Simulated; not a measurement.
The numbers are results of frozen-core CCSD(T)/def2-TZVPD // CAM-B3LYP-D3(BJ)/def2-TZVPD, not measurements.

Input:
```yaml
crystal:
  periodic: [false, false, false]
  atoms:
    - { symbol: C, position_ang: [-1.34569, 0.06728, -0.145416] }
    - { symbol: N, position_ang: [-0.192173, -0.45518, 0.541228] }
    - { symbol: Si, position_ang: [1.441019, -0.068482, -0.028715] }
    - { symbol: O, position_ang: [2.571513, -0.429379, 0.976938] }
    - { symbol: H, position_ang: [-2.272445, -0.4173, 0.184702] }
    - { symbol: H, position_ang: [-1.250432, -0.132331, -1.216792] }
    - { symbol: H, position_ang: [-1.488548, 1.156569, -0.042424] }
    - { symbol: H, position_ang: [-0.268901, -0.384383, 1.545735] }
    - { symbol: H, position_ang: [1.354411, 1.405462, -0.425302] }
    - { symbol: H, position_ang: [1.451245, -0.742257, -1.389952] }
basis:
  gaussian: { orbitals: def2-TZVPD }
correlation:
  method: ccsd_t
total_charge: -1
```

Output:

```
Functional definition: HF
1438 factors; integrals over basis functions are off by at most 1.5e-3 eV
mean field evaluation 1: about -12506.8580 eV, gradient 3.7e1 eV
mean field evaluation 2: about -12506.9360 eV, gradient 3.8e1 eV
mean field evaluation 4: about -12510.2629 eV, gradient 4.6e0 eV
mean field evaluation 8: about -12510.3323 eV, gradient 3.7e-1 eV
mean field evaluation 16: about -12506.8570 eV, gradient 3.7e1 eV
mean field -12510.33281800 eV, -459.7462512533 hartree, gradient 2.6e-6 eV, S^2 0.000000; 0 other end points of the search recorded, 0 dependent functions left out
8 core orbitals not correlated
reference -12510.33281800 eV, -459.7462512533 hartree; 13, 13 occupied and 190, 190 virtual orbitals, 1438 factors
second order -20.75187057 eV of doubles, -0.00000000 eV of singles
cycle   1  -20.91567399 eV  change   -1.6e-1 eV  update   1.2e-1
cycle   2  -21.44532293 eV  change   -5.3e-1 eV  update   3.9e-2
cycle   3  -21.61069268 eV  change   -1.7e-1 eV  update   2.1e-2
cycle   4  -21.60461571 eV  change    6.1e-3 eV  update   5.3e-3
cycle   5  -21.60052486 eV  change    4.1e-3 eV  update   2.6e-3
cycle   6  -21.60130811 eV  change   -7.8e-4 eV  update   1.0e-3
cycle   7  -21.60134940 eV  change   -4.1e-5 eV  update   4.3e-4
cycle   8  -21.60114686 eV  change    2.0e-4 eV  update   2.1e-4
cycle   9  -21.60110109 eV  change    4.6e-5 eV  update   7.7e-5
cycle  10  -21.60118401 eV  change   -8.3e-5 eV  update   3.5e-5
cycle  11  -21.60114619 eV  change    3.8e-5 eV  update   1.7e-5
cycle  12  -21.60113808 eV  change    8.1e-6 eV  update   6.8e-6
perturbative correction -0.86384806 eV, -0.0317458307 hartree
Total energy: -12532.79780414 eV, -460.5718242665 hartree
```

Cost: about 4 core-minutes (a rough figure).
